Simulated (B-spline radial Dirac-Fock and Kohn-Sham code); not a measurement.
**Magnetic form factor of the 5d shell of Bh³²⁺**

System: Bh³²⁺, [Xe] 4f14 5d7 (predicted ground configuration).

The computed values come from a radial atomic solver: relativistic Hartree-Fock (Dirac-Fock) wave functions, averaged over the configuration. ⟨j_K⟩ is the integral of the 5d radial density with the spherical Bessel function j_K(4πsr), s = sin θ/λ.

```csv
s (Å⁻¹),⟨j0⟩,⟨j2⟩,⟨j4⟩
0,1.0000,0.0000,0.0000
0.05,0.9931,0.0028,0.0000
0.1,0.9725,0.0109,0.0000
0.15,0.9390,0.0241,0.0002
0.2,0.8938,0.0416,0.0006
0.25,0.8382,0.0627,0.0015
0.3,0.7742,0.0863,0.0029
0.35,0.7037,0.1112,0.0052
0.4,0.6290,0.1365,0.0085
0.45,0.5520,0.1610,0.0128
0.5,0.4749,0.1836,0.0184
0.6,0.3279,0.2199,0.0330
0.7,0.2005,0.2403,0.0516
0.8,0.1005,0.2430,0.0726
0.9,0.0306,0.2290,0.0937
1,-0.0106,0.2018,0.1122
1.1,-0.0277,0.1660,0.1262
1.2,-0.0267,0.1268,0.1341
1.4,0.0035,0.0548,0.1303
1.6,0.0384,0.0081,0.1052
```

Radial moments of the shell: ⟨r²⟩ = 0.3774, ⟨r⁴⟩ = 0.1978, ⟨r⁶⟩ = 0.1314 in powers of bohr.
